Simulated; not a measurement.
The numbers below are computed, except where a source is named.
Question: These are the eigenvalues of the occupied orbitals of an atom or ion with whole-number occupations (eV). Level of theory: scalar-relativistic Kohn-Sham, PBE, spin-unpolarised, spherical densities, finite nucleus; Fermi nuclear charge, rms radius of each element as measured or else 0.836 A^(1/3) + 0.57 fm (a radial shooting solver on a logarithmic mesh with Libxc functionals).

| orbital | eigenvalue |
|---|---|
| 1s | -135486.1 |
| 2s | -25967.47 |
| 2p | -21067.76 |
| 3s | -6686.985 |
| 3p | -5346.352 |
| 3d | -4292.386 |
| 4s | -1764.358 |
| 4p | -1327.446 |
| 4d | -926.1422 |
| 4f | -515.1519 |
| 5s | -401.2653 |
| 5p | -262.1659 |
| 5d | -126.3756 |
| 6s | -55.9199 |
| 6p | -24.0400 |
| 7s | -4.0136 |
| 5f | -3.9630 |
| 6d | -0.8207 |

Which element is it, and in what charge state? The configuration may be excited.

Answer: Z = 98, californium, charge 0: Cf in [Rn] 5f10 7s1 6d1. The list shows which subshells hold electrons but not how many an open one holds; the 1s level, -4979 hartree, gives Z - s = 99.8 by -(Z - s)^2/2, which with screening and relativity narrows Z to a few neighbours, and the depths of the outer levels then fix element, charge and occupations together.

Run time: the calculation behind this needed 0.22 s on one thread (processor not recorded).
